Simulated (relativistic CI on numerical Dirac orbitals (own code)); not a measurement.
What each ingredient does to the levels of Rf¹⁰²⁺

Base calculation: Dirac-Coulomb-Breit CI, orbitals from a KLI potential per configuration, model QED, unscaled Slater integrals.

CI space: 1s², 1s2s, 1s2p, 1s3s, 1s3p, 1s3d, 1s4s, 1s4p, 1s4d, 1s4f, 1s5s, 1s5p, 1s5d, 1s5f, 1s5g, 1s6s, 1s6p, 1s6d, 2s². Levels of other configurations are missing.

Variants: (1) valence Slater integrals scaled by 0.9; (2) configuration mixing switched off; (3) one mean potential for all configurations. Shifts of the energy above 1s² ¹S0, in eV, for the lowest level and the first level of each name with at least 55 % of one term (blank where a level changes its place among those of its configuration and J or its character, or is not in the variant):

| Level | Base | Δ(1) | Δ(2) | Δ(3) |
| --- | --- | --- | --- | --- |
| 1s² ¹S0 | 0 | 0 | 0 | 0 |
| 1s2s ³S1 | 128528 | +6 | -2 | -4 |
| 1s2p ³P°1 | 128651 | 0 | -2 | -4 |
| 1s2p ³P°0 | 128849 | +3 | -1 | -5 |
| 1s2s ¹S0 | 128898 | -19 | -1 | -1 |
| 1s2p ³P°2 | 136788 | +2 | -2 | -4 |
| 1s2p ¹P°1 | 136860 | -3 | -2 | -4 |
| 1s3s ³S1 | 154951 | +2 | -2 | -4 |
| 1s3p ³P°1 | 154978 | 0 | -2 | -4 |
| 1s3p ³P°0 | 155027 | +1 | -2 | -4 |
| 1s3s ¹S0 | 155048 | -5 | -3 | -3 |
| 1s3p ³P°2 | 157406 | +1 | -2 | -4 |
| 1s3d ³D2 | 157411 | 0 | -2 | -4 |
| 1s3d ³D1 | 157423 | 0 | -2 | -4 |
| 1s3p ¹P°1 | 157429 | -1 | -2 | -4 |
| 1s3d ³D3 | 157972 | 0 | -2 | -4 |
| 1s3d ¹D2 | 157979 | 0 | -2 | -4 |
| 1s4s ³S1 | 163800 | +1 | -2 | -4 |
| 1s4p ³P°1 | 163809 | 0 | -2 | -4 |
| 1s4p ³P°0 | 163828 | 0 | -3 | -4 |
| 1s4s ¹S0 | 163838 | -2 | -3 | -4 |
| 1s4p ³P°2 | 164815 | 0 | -2 | -4 |

At this charge energies of transitions that change n are usually good to better than 1 %, and those within a shell (Δn = 0) to a few per cent.

Ionisation energy from the two ground configurations alone: base 174269 eV. The NIST ASD value (theoretical) is 174265 eV.

LS names give the leading component of a level, which can be under half, so a name can repeat, a term be missing and a line seem to break the LS rules.

Run times: 4 timed runs behind this needed 2.7 to 3.9 s of wall time each, on one thread (processor not recorded).
